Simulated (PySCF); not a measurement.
## Substituent chemical shifts

Parent skeleton `[CH3:1][O:2][SiH:3]([CH3:4])[SH:5]`; one hydrogen on atom 4 is replaced by X. Hydrogens on one atom are averaged.

[PySCF 2.14.0 with density-fitted response routines: geometry: GFN2-xTB; PBE0/pcSseg-1 with gauge-including orbitals; non-relativistic Hamiltonian; one conformer; no solvent model; fast rotation and ring inversion assumed for equivalent nuclei]

Shifts are taken against calculated references (same method and geometry level): TMS for ¹³C (σ = 186.93 ppm), ²⁹Si (σ = 349.16 ppm), ¹H (σ = 31.72 ppm); H2O for ¹⁷O (σ = 336.08 ppm); ³³S (σ = 503.73 ppm) vs CS2.

Task: Order these by the shift of H(S5), most shielded first.
A. X = C2H5
B. X = isopropenyl
C. X = SO3H
D. X = CHO
E. X = nPr
F. X = SSiH3

Result: A (0.06 ppm), E (0.19 ppm), D (0.93 ppm), B (1.26 ppm), F (1.90 ppm), C (3.22 ppm).

Task: Order these by the shift of C4, most shielded first.
A. X = SO3H
B. X = tBu
C. X = propynyl
D. X = C(S)CH3
E. X = C2H5
F. X = isopropenyl

Result: C (10.2 ppm), E (23.2 ppm), F (33.9 ppm), B (42.3 ppm), A (48.5 ppm), D (56.3 ppm).

Task: Order these by the shift of H(C4), most shielded first.
A. X = SSiH3
B. X = propynyl
C. X = tBu
D. X = SO3H
E. X = C2H5
F. X = C(S)CH3

Result: E (0.98 ppm), C (1.20 ppm), A (1.71 ppm), B (1.88 ppm), D (2.98 ppm), F (3.52 ppm).

Experimental scales use liquid or dissolved standards, which lie at an offset from isolated H2O (liquid H2O: subtract about 36 ppm).

Timing: 9 timed runs behind this (PBE0/pcSseg-1 NMR shielding; inputs of 15 to 25 atoms) needed 45 to 90 s of wall time each (median 71 s), on one thread of various Arm Neoverse and Intel Xeon processors. The hosts were shared with other jobs, which can slow a run.
